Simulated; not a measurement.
Coulomb parameter of the 6d shell of the seaborgium ion Sg3+ in the model configuration [Rn] 5f14 6d2 7s1, as a second difference U = [E(n + 1) + E(n - 1) - 2 E(n)] / (1)^2 with all orbitals relaxed. "Bare": the charge of the atom changes with n. "Screened": the 7s shell takes up the change at fixed total charge, which measures U(6d,6d) + U(7s,7s) - 2 U(6d,7s). All-electron calculation, scalar-relativistic Kohn-Sham, BLYP, spin-unpolarised, spherical densities, finite nucleus; Fermi nuclear charge, rms radius 5.97 fm (estimated from 0.836 A^(1/3) + 0.57 fm). Program: a radial shooting solver on a logarithmic mesh with Libxc functionals.

start: configuration [Rn] 5f14 6d2 7s1; E - E(n) (eV) 0.000
bare +1: configuration [Rn] 5f14 6d3 7s1; E - E(n) (eV) -25.162
bare -1: configuration [Rn] 5f14 6d1 7s1; E - E(n) (eV) 35.990
screened +1: configuration [Rn] 5f14 6d3; E - E(n) (eV) 0.645
screened -1: configuration [Rn] 5f14 6d1 7s2; E - E(n) (eV) -0.176

U(bare) = 10.828 eV, U(screened by 7s) = 0.469 eV, against the Slater integral F0(6d,6d) = 12.563 eV with frozen orbitals.

Run times: 5 timed runs behind this took 0.18 s of wall time each, on one thread (processor not recorded).
